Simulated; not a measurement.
Reaction (formal exchange of groups at the Al–C bond): `[OH][AlH][C]#CS` + `CN[SiH3]` → `[OH][AlH][CH2]N[SiH3]` + `C#CS`

Gas-phase electronic energies from the program, PBE0-D4/def2-TZVP geometries. CBS: MP2 limit from def2 TZ/QZ plus the TZ coupled-cluster correction, frozen cores. This one scheme is used for every species. Functionals use def2-TZVPP. B3LYP here is the variant with VWN-RPA as its local correlation; programs differ in this. One conformer a species, not always the lowest.

Task: Is it downhill or uphill in electronic energy at CCSD(T)/CBS, and by how much? (An estimate is asked.)

Result: Computed: Uphill: ΔE = +20.3 kcal/mol.

Task: What do these levels give: B3LYP-D4, ωB97X-V, ωB97M-V, PBE, B3LYP, MP2/def2-TZVPP, SCS-MP2/def2-TZVPP, CCSD(T)/def2-TZVPP, HF/def2-QZVPP, MP2/def2-QZVPP, SCS-MP2/def2-QZVPP, MP2/CBS(def2)? (Estimate.)

Result: Computed: B3LYP-D4 21.0, ωB97X-V 19.9, ωB97M-V 19.2, PBE 20.0, B3LYP 22.9, MP2/def2-TZVPP 21.6, SCS-MP2/def2-TZVPP 22.3, CCSD(T)/def2-TZVPP 21.0, HF/def2-QZVPP 26.2, MP2/def2-QZVPP 21.2, SCS-MP2/def2-QZVPP 21.9, MP2/CBS(def2) 20.9 kcal/mol.

Largest T1 diagnostic among the species: 0.014.

The D4 term adds −1.8 kcal/mol with B3LYP and −1.0 kcal/mol with PBE0; it sums over pairs of atoms, weighted by their polarisabilities, and B3LYP, whose exchange is more repulsive, gets the larger term. In def2-TZVPP, CCSD(T) changes the Hartree–Fock value by −5.3 kcal/mol (the triples alone add −0.4 kcal/mol) and MP2 changes it by −4.7 kcal/mol.

Wall-clock times of runs on species here (5 to 13 atoms): PBE0-D4/def2-TZVPP single point (4 runs), 1.9 to 5.5 s each on 2 to 4 threads; wB97X-V/def2-TZVPP single point (4 runs), 5.5 to 12 s each on 2 to 4 threads; MP2/def2-QZVPP single point (3 runs), 23 to 38 s each on 2 to 4 threads; PBE0-D4/def2-TZVP vibrational analysis (3 runs), 43 s to 2.8 min each on 2 threads. The processor was Arm Neoverse V1 (where recorded). Some hosts were shared, and the program was a development build.
